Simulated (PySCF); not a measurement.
Isomers of C5H10N2Si.

All values: PBE0/def2-SVPD (PySCF) at GFN2-xTB geometries, gas phase, one conformer each. Core orbitals are frozen in the response; Δα² is half the sum of the squared differences of the principal polarisabilities.

**Question.** Rank by HOMO energy, lowest first.
A. `[N:1]#[C:2][C@H:3]1[CH2:4][CH2:5][N:6]([SiH3:7])[CH2:8]1` with C2–C3–C4–C5 108°, C3–C4–C5–N6 33°, C4–C5–N6–Si7 157°, C5–N6–C8–C3 36°
B. `Cc1cnn([SiH3])c1C`
C. `[CH3:1][SiH:2]([CH3:3])[n:4]1[cH:5][cH:6][cH:7][n:8]1` with C1–Si2–N4–C5 29°
D. `[CH2:1]=[CH:2][C@@H:3]1[CH:4]=[N:5][N:6]([SiH3:7])[CH2:8]1` with C1–C2–C3–C4 -112°
E. `[CH3:1][C:2]#[C:3][SiH:4]1[NH:5][CH2:6][CH2:7][NH:8]1` with C3–Si4–N5–C6 135°, Si4–N5–C6–C7 -31°, N5–C6–C7–N8 38°, C6–C7–N8–Si4 -29°

**Answer.** C (-7.13 eV), A (-6.84 eV), B (-6.58 eV), E (-6.40 eV), D (-6.03 eV).

**Question.** Rank by mean static polarisability, lowest first.
A. `[CH3:1][CH2:2][c:3]1[cH:4][n:5]([SiH3:6])[cH:7][n:8]1` with C1–C2–C3–C4 94°
B. `[CH3:1][SiH:2]([CH3:3])[n:4]1[cH:5][cH:6][cH:7][n:8]1` with C1–Si2–N4–C5 29°
C. `[CH2:1]=[CH:2][CH2:3][NH:4][CH2:5][SiH2:6][C:7]#[N:8]` with C1–C2–C3–N4 -131°, C2–C3–N4–C5 180°, C3–N4–C5–Si6 -64°, N4–C5–Si6–C7 75°
D. `[CH2:1]=[CH:2][C@@H:3]1[CH:4]=[N:5][N:6]([SiH3:7])[CH2:8]1` with C1–C2–C3–C4 -112°
E. `[N:1]#[C:2][C@H:3]1[CH2:4][CH2:5][N:6]([SiH3:7])[CH2:8]1` with C2–C3–C4–C5 108°, C3–C4–C5–N6 33°, C4–C5–N6–Si7 157°, C5–N6–C8–C3 36°

**Answer.** E (13.83 Å³), B (14.14 Å³), A (14.45 Å³), C (14.68 Å³), D (15.06 Å³).

**Question.** Rank by HOMO–LUMO gap, lowest first.
A. `[CH3:1][C:2]#[C:3][SiH:4]1[NH:5][CH2:6][CH2:7][NH:8]1` with C3–Si4–N5–C6 135°, Si4–N5–C6–C7 -31°, N5–C6–C7–N8 38°, C6–C7–N8–Si4 -29°
B. `[CH2:1]=[CH:2][CH2:3][NH:4][CH2:5][SiH2:6][C:7]#[N:8]` with C1–C2–C3–N4 -131°, C2–C3–N4–C5 180°, C3–N4–C5–Si6 -64°, N4–C5–Si6–C7 75°
C. `[CH3:1][SiH:2]([CH3:3])[n:4]1[cH:5][cH:6][cH:7][n:8]1` with C1–Si2–N4–C5 29°
D. `[N:1]#[C:2][C@H:3]1[CH2:4][CH2:5][N:6]([SiH3:7])[CH2:8]1` with C2–C3–C4–C5 108°, C3–C4–C5–N6 33°, C4–C5–N6–Si7 157°, C5–N6–C8–C3 36°
E. `[CH2:1]=[CH:2][C@@H:3]1[CH:4]=[N:5][N:6]([SiH3:7])[CH2:8]1` with C1–C2–C3–C4 -112°

**Answer.** E (5.66 eV), B (6.12 eV), A (6.48 eV), D (6.85 eV), C (7.37 eV).

All values together:

```csv
SMILES,μ (D),HOMO (eV),LUMO (eV),α (Å³),Δα (Å³)
C[SiH](C)n1cccn1,2.19,-7.13,0.24,14.14,5.49
CCc1cn([SiH3])cn1,3.15,-6.51,-0.03,14.45,6.69
C=CCNC[SiH2]C#N,3.55,-6.69,-0.57,14.68,4.18
CC#C[SiH]1NCCN1,1.17,-6.40,0.08,14.59,7.47
C=C[C@@H]1C=NN([SiH3])C1,2.03,-6.03,-0.37,15.06,8.82
N#C[C@H]1CCN([SiH3])C1,3.66,-6.84,0.00,13.83,4.77
Cc1cnn([SiH3])c1C,2.42,-6.58,0.26,14.34,6.55
```

Conformers: `[CH3:1][SiH:2]([CH3:3])[n:4]1[cH:5][cH:6][cH:7][n:8]1` with C1–Si2–N4–C5 29°; `[CH3:1][CH2:2][c:3]1[cH:4][n:5]([SiH3:6])[cH:7][n:8]1` with C1–C2–C3–C4 94°; `[CH2:1]=[CH:2][CH2:3][NH:4][CH2:5][SiH2:6][C:7]#[N:8]` with C1–C2–C3–N4 -131°, C2–C3–N4–C5 180°, C3–N4–C5–Si6 -64°, N4–C5–Si6–C7 75°; `[CH3:1][C:2]#[C:3][SiH:4]1[NH:5][CH2:6][CH2:7][NH:8]1` with C3–Si4–N5–C6 135°, Si4–N5–C6–C7 -31°, N5–C6–C7–N8 38°, C6–C7–N8–Si4 -29°; `[CH2:1]=[CH:2][C@@H:3]1[CH:4]=[N:5][N:6]([SiH3:7])[CH2:8]1` with C1–C2–C3–C4 -112°; `[N:1]#[C:2][C@H:3]1[CH2:4][CH2:5][N:6]([SiH3:7])[CH2:8]1` with C2–C3–C4–C5 108°, C3–C4–C5–N6 33°, C4–C5–N6–Si7 157°, C5–N6–C8–C3 36°.

Run times: 7 timed runs behind this (TDDFT PBE0/def2-SVPD; inputs of 18 atoms) took 45 s to 1.9 min of wall time each (median 59 s), on one thread of various Arm Neoverse and Intel Xeon processors (where recorded). Some hosts were shared with other jobs, which can slow a run.
